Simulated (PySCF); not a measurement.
Species: C₃H₈GeO₂.
InChI=1S/C3H8GeO2/c1-3(5)2-6-4/h2H2,1,4H3

Torsions of this conformer, `[CH3:1][C:2](=[O:3])[CH2:4][O:5][GeH3:6]`: C1–C2–C4–O5 178°, C2–C4–O5–Ge6 1°.

The closed-shell ground state was solved at several levels (PySCF, density fitting, gas phase). Isolated species at its GFN2-xTB geometry (one conformer only). GFN2-xTB frequencies show an imaginary mode (48i cm⁻¹), so this geometry is no minimum at that level. Relativistic effects, spin–orbit coupling among them, are left out although an element past zinc is present.

```csv
level,basis functions,HOMO (eV),LUMO (eV),gap (eV),dipole (D)
PBE0/def2-SVPD,208,-7.60,-0.95,6.65,3.30
PBE0/pcSseg-1,166,-7.58,-0.86,6.72,3.38
```

(1) Estimate the row for wB97X-D/def2-SVPD, a basis of 208 functions; the other rows only guide the guess.

(2) Over all these levels, which gives the widest orbital gap and which the narrowest?

(3) How far do the dipole and the HOMO energy spread over the levels?

Answers

(1) HOMO -9.47 eV, LUMO 0.94 eV, gap 10.41 eV, dipole 3.32 D.

(2) wB97X-D/def2-SVPD (range-separated hybrid) has the widest, 10.41 eV, and PBE0/def2-SVPD (global hybrid, 25 % exact exchange) the narrowest, 6.65 eV. The two share the basis. From the narrowest to the widest the HOMO moves by -1.87 eV and the LUMO by +1.89 eV.

(3) The dipole runs from 3.30 to 3.38 D (mean 3.33 D) and the HOMO from -9.47 to -7.58 eV.

Wall-clock times with 14 atoms in the input: PBE0/pcSseg-1 NMR shielding, 15 s on one thread of Intel Xeon 6975P-C; TDDFT PBE0/def2-SVPD, 20 s on one thread of Intel Xeon 6975P-C; TDDFT wB97X-D/def2-SVPD, 48 s on one thread of Arm Neoverse V1. The times give a sense of scale, and aren't a controlled comparison. The hosts were shared, so the times are rough.
